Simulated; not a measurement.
The numbers below are computed, except where a source is named.
Q: Species: Np LXVIII. Configuration: [Ar] 3d8. Code: a radial shooting solver on a logarithmic mesh with Libxc functionals. Model: scalar-relativistic Kohn-Sham, LDA (Slater exchange, VWN5 correlation), spin-polarised, spherical densities, finite nucleus; open shells are filled with parallel spins first (spin-orbit coupling, left out, can overturn this in heavy ions); Fermi nuclear charge, rms radius 5.7436 fm. Some entries of the table are withheld. Estimate them.

orbital,occ.,eigenvalue (eV),<r^2> (bohr^2),<1/r> (bohr^-1)
1s up,1,-123607.6,0.0002542,124.9
1s down,1,-123607.2,0.0002542,124.9
2s up,1,-26903.32,0.003768,29.55
2s down,1,-26892.27,0.003766,29.56
2p up,3,-23084.91,0.003374,24.57
2p down,3,-23075.22,0.003371,24.57
3s up,1,-9896.823,0.02295,11.22
3s down,1,-9883.570,0.02297,11.21
3p up,3,-8819.405,0.02419,9.831
3p down,3,-8806.602,0.02422,9.822
3d up,5,(1),(2),9.113
3d down,3,(3),(4),9.107

A: 
(1) 3d up eigenvalue (eV): -7970.627
(2) 3d up <r^2> (bohr^2): 0.01965
(3) 3d down eigenvalue (eV): -7955.014
(4) 3d down <r^2> (bohr^2): 0.01969

Cost: the calculation behind this took 0.14 s of wall time on one thread (processor not recorded).
